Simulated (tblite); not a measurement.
Isomers of C9H3N3. Method: GFN2-xTB as coded in tblite; computed harmonic values from a numerical Hessian at the method's own geometry, unscaled. Errors from tens to a few hundred cm⁻¹ against measured bands are possible. One conformer each.

Electronic energies: GFN2-xTB at the same geometries; isomer energies are rough at this level and their order can be wrong.

```json
{"SMILES": "N#Cc1cccc(C#N)c1C#N", "electronic energy, lowest = 0 (kJ/mol)": "3.3"}
{"SMILES": "C=C=C=CC(C#N)=C(C#N)C#N", "electronic energy, lowest = 0 (kJ/mol)": "296.9"}
{"SMILES": "N#Cc1ccc(C#N)c(C#N)c1", "electronic energy, lowest = 0 (kJ/mol)": "0.0"}
```

Problem. How do GFN2-xTB zero-point energies change the relative energies?

Solution. 
```csv
SMILES,ZPE (kJ/mol),of it from modes above 1550 cm⁻¹,electronic (kJ/mol),"with ZPE, lowest = 0 (kJ/mol)",lowest mode (cm⁻¹),rings
N#Cc1ccc(C#N)c(C#N)c1,244.1,107.7,0.0,0.0,68,1
N#Cc1cccc(C#N)c1C#N,244.1,107.7,3.3,3.3,62,1
C=C=C=CC(C#N)=C(C#N)C#N,229.2,120.4,296.9,282.0,44,0
```

The zero-point energies span 14.9 kJ/mol, from `C=C=C=CC(C#N)=C(C#N)C#N` to `N#Cc1ccc(C#N)c(C#N)c1`. The order is unchanged.

Problem. What do entropy and thermal enthalpy add at 298.15 K and 1 bar (rigid rotor, harmonic oscillator, one conformer each)?

Solution. 
```json
{"SMILES": "N#Cc1ccc(C#N)c(C#N)c1", "point group": "Cs", "symmetry number": "1", "S (J/(mol K))": "418.7", "H − H(0) (kJ/mol)": "29.30", "ZPE + H − H(0) − TS (kJ/mol)": "148.5"}
{"SMILES": "N#Cc1cccc(C#N)c1C#N", "point group": "C2v", "symmetry number": "2", "S (J/(mol K))": "413.0", "H − H(0) (kJ/mol)": "29.37", "ZPE + H − H(0) − TS (kJ/mol)": "150.3"}
{"SMILES": "C=C=C=CC(C#N)=C(C#N)C#N", "point group": "Cs", "symmetry number": "1", "S (J/(mol K))": "466.6", "H − H(0) (kJ/mol)": "34.93", "ZPE + H − H(0) − TS (kJ/mol)": "125.0"}
```

Timing: 3 timed runs behind this (GFN2-xTB harmonic vibrations; inputs of 15 atoms) took 0.28 to 0.59 s of wall time each, on 1 to 2 threads of various AMD EPYC, Arm Neoverse and Intel Xeon processors. The hosts were shared with other jobs, which can slow a run.
